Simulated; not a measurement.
H, 1 electrons, occupied as 1s1 (the NIST ground configuration).

Method: non-relativistic Kohn-Sham, PBE, spin-polarised, spherical densities, point nucleus; open shells are filled with parallel spins first; computed with a radial shooting solver on a logarithmic mesh with Libxc functionals.

Energy parts (eV):
total: -13.605
kinetic: 13.465
electron-nucleus: -27.053
Hartree: 8.349
exchange-correlation: -8.367

Orbitals (lengths in bohr, moments of r in powers of bohr; <r^-3> diverges for s and p1/2; r(max) is where P^2 peaks):
| orbital | occ. | eigenvalue (eV) | r(max) | <r> | <r^4> | <r^-3> |
|---|---|---|---|---|---|---|
| 1s up | 1 | -7.5944 | 0.9828 | 1.542 | 28.36 | - |

The highest occupied level is 1s up at -7.594 eV. Virial ratio -V/T = 2.01047. Summed over all electrons, <r^2> = 3.238 bohr^2, which gives a Langevin (diamagnetic) susceptibility term of -2.56 x 10^-6 cm^3/mol. The electron density at the nucleus is 0.3288 e/bohr^3. The spin density at the nucleus is 0.3288 e/bohr^3 (1s 0.3288), a Fermi contact field of 17.2 T. Spin moment in Bohr magnetons: 1.

Run time: the calculation behind this took 0.03 s (wall time) on one thread (processor not recorded).
